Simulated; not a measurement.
Values are calculated unless marked as measured or tabulated.
Species: Mt. Configuration: [Rn] 5f14 6d7 7s2 (a chosen configuration; the ground configuration is not known).

Code: a radial shooting solver on a logarithmic mesh with Libxc functionals. Model: Dirac Kohn-Sham, SOGGA, spin-unpolarised, spherical densities, finite nucleus; open shells are shared between the two j in proportion to 2j + 1; Fermi nuclear charge, rms radius 6.02 fm (estimated from 0.836 A^(1/3) + 0.57 fm).

Energy parts (eV):
part                       energy
total                 -1195652.69
kinetic                1656302.29
electron-nucleus      -3264946.88
Hartree                 430790.32
exchange-correlation    -17798.42

Orbitals (lengths in bohr, moments of r in powers of bohr; <r^-3> diverges for s and p1/2; r(max) is where P^2 peaks):
| orbital | occ. | eigenvalue (eV) | <r^2> | <r^-3> | r(max) | <r> |
|---|---|---|---|---|---|---|
| 1s1/2 | 2 | -177727.3 | 0.0001553 | - | 0.005679 | 0.01035 |
| 2s1/2 | 2 | -35625.81 | 0.002215 | - | 0.03652 | 0.04246 |
| 2p1/2 | 2 | -34675.31 | 0.001443 | - | 0.02425 | 0.03320 |
| 2p3/2 | 4 | -25384.19 | 0.002591 | 66660 | 0.03572 | 0.04605 |
| 3s1/2 | 2 | -9463.888 | 0.01457 | - | 0.1047 | 0.1121 |
| 3p1/2 | 2 | -9000.393 | 0.01276 | - | 0.09547 | 0.1039 |
| 3p3/2 | 4 | -6768.634 | 0.01874 | 17870 | 0.1178 | 0.1268 |
| 3d3/2 | 4 | -6038.216 | 0.01375 | 3233 | 0.08923 | 0.1082 |
| 3d5/2 | 6 | -5643.499 | 0.01528 | 2204 | 0.09477 | 0.1145 |
| 4s1/2 | 2 | -2653.712 | 0.06569 | - | 0.2319 | 0.2408 |
| 4p1/2 | 2 | -2428.776 | 0.06389 | - | 0.2262 | 0.2364 |
| 4p3/2 | 4 | -1800.147 | 0.08827 | 5167 | 0.2673 | 0.2786 |
| 4d3/2 | 4 | -1448.120 | 0.08423 | 909.7 | 0.2534 | 0.2704 |
| 4d5/2 | 6 | -1343.609 | 0.09127 | 598.3 | 0.2641 | 0.2818 |
| 4f5/2 | 6 | -880.6273 | 0.07906 | 161.2 | 0.2168 | 0.2615 |
| 4f7/2 | 8 | -850.2430 | 0.08218 | 146.8 | 0.2214 | 0.2669 |
| 5s1/2 | 2 | -663.7609 | 0.2572 | - | 0.4640 | 0.4793 |
| 5p1/2 | 2 | -564.8836 | 0.2683 | - | 0.4691 | 0.4884 |
| 5p3/2 | 4 | -389.0144 | 0.3688 | 1437 | 0.5476 | 0.5731 |
| 5d3/2 | 4 | -244.6116 | 0.4232 | 225.5 | 0.5690 | 0.6109 |
| 5d5/2 | 6 | -219.3348 | 0.4604 | 145.0 | 0.5918 | 0.6373 |
| 5f5/2 | 6 | -51.8959 | 0.6914 | 27.12 | 0.6494 | 0.7680 |
| 5f7/2 | 8 | -46.9800 | 0.7280 | 24.14 | 0.6627 | 0.7877 |
| 6s1/2 | 2 | -111.0156 | 1.121 | - | 0.9348 | 1.003 |
| 6p1/2 | 2 | -77.1761 | 1.309 | - | 0.9881 | 1.081 |
| 6p3/2 | 4 | -43.6895 | 1.984 | 252.6 | 1.189 | 1.329 |
| 6d3/2 | 2.8 | -7.2772 | 4.186 | 21.09 | 1.485 | 1.885 |
| 6d5/2 | 4.2 | -5.0621 | 5.097 | 12.05 | 1.586 | 2.069 |
| 7s1/2 | 2 | -8.0744 | 8.210 | - | 2.279 | 2.689 |

The highest occupied level is 6d5/2 at -5.062 eV. Summed over all electrons, <r^2> = 82.22 bohr^2, which gives a Langevin (diamagnetic) susceptibility term of -65.1 x 10^-6 cm^3/mol.

Run on one thread of a shared host, so times are rough (Arm Neoverse V2): 0.2 s of CPU time, 0.2 s wall, 15 iterations on 2440 mesh points.
